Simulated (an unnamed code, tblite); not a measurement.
Cost and result up the ladder for [TcO(CH3)4]- (C4H12OTc⁻) (18 atoms). Total charge -1; singlet. Geometry: PBE-D4/def2-SVPD.

```xyz
18

Tc    0.548   -0.458    0.292
O     1.741   -1.455    0.927
C     0.313    1.368    1.374
H     0.275    1.153    2.465
H    -0.669    1.821    1.112
H     1.097    2.134    1.178
C    -1.383   -0.816    1.131
H    -2.156   -0.368    0.467
H    -1.536   -0.397    2.151
H    -1.585   -1.910    1.149
C    -0.413   -1.285   -1.428
H    -1.158   -2.084   -1.210
H     0.355   -1.679   -2.130
H    -0.944   -0.472   -1.972
C     1.283    0.900   -1.184
H     1.475    0.448   -2.184
H     2.215    1.383   -0.814
H     0.543    1.719   -1.325
```

The unnamed code on 4 threads of Intel Xeon Platinum 8488C on a shared host; xTB runs through tblite. Times are rough, summed over both states, and most runs start from the orbitals of an earlier one. B2PLYP/def2-TZVPD serves as the yardstick here, not as an exact answer. The other state is a triplet at its own geometry.

In the def2 sets Tc takes a core potential; there is no spin–orbit coupling. The xTB rows come from tblite. HSE06 is defined as in plane-wave codes, on full-range PBE exchange. Correlated methods freeze 5 core orbitals; core or outer-core shells of Tc are correlated, in sets that lack core-valence functions.

Run but left out: HF/STO-3G (triplet: ⟨S²⟩ 2.79, where a pure state has 2.00).

Second-order perturbation terms are unreliable where d shells bring near-degenerate states, and here MP2/def2-TZVPD lies more than 0.4 eV from the median of the functionals without such a term.

Correlated methods converge slowly with the basis.

xTB has no spin-polarisation term.

| level | functions | wall time |
| --- | --- | --- |
| GFN2-xTB | 41 | – |
| GFN1-xTB | 53 | – |
| PBE-D4/def2-TZVPD | 336 | 11 s |
| r2SCAN-D4/def2-TZVPD (with forces) | 336 | 18 s |
| HSE06-D4/def2-TZVPD | 336 | 19 s |
| r2SCANh-D4/def2-TZVPD | 336 | 23 s |
| PBE0-D4/def2-TZVPD (with forces) | 336 | 23 s |
| r2SCAN0-D4/def2-TZVPD | 336 | 24 s |
| CAM-B3LYP-D4/def2-TZVPD | 336 | 25 s |
| MP2/def2-TZVPD | 336 | 31 s |
| B2PLYP/def2-TZVPD | 336 | 34 s |

Question: Estimate what each level gives for the triplet − singlet (eV).

Answer: 
```
                             level  triplet − singlet (eV)  difference from B2PLYP/def2-TZVPD (eV)                                                                            remarks
                          GFN2-xTB                    1.87                                    0.62                                                                                  –
                          GFN1-xTB                    1.93                                    0.69                                                                                  –
                 PBE-D4/def2-TZVPD                    1.28                                    0.04                               HOMO above zero (singlet), HOMO above zero (triplet)
r2SCAN-D4/def2-TZVPD (with forces)                    1.07                                   -0.18                               HOMO above zero (singlet), HOMO above zero (triplet)
               HSE06-D4/def2-TZVPD                    1.15                                   -0.09                                                          HOMO above zero (triplet)
             r2SCANh-D4/def2-TZVPD                    1.03                                   -0.22                               HOMO above zero (singlet), HOMO above zero (triplet)
  PBE0-D4/def2-TZVPD (with forces)                    1.15                                   -0.09                                                                                  –
             r2SCAN0-D4/def2-TZVPD                    0.97                                   -0.27                                                                                  –
           CAM-B3LYP-D4/def2-TZVPD                    1.15                                   -0.09                                                                                  –
                    MP2/def2-TZVPD                    1.71                                    0.47  spin-contaminated (⟨S²⟩ 2.14) (triplet), test for broken spin undecided (singlet)
                 B2PLYP/def2-TZVPD                    1.24                                    0.00                                           test for broken spin undecided (singlet)
```
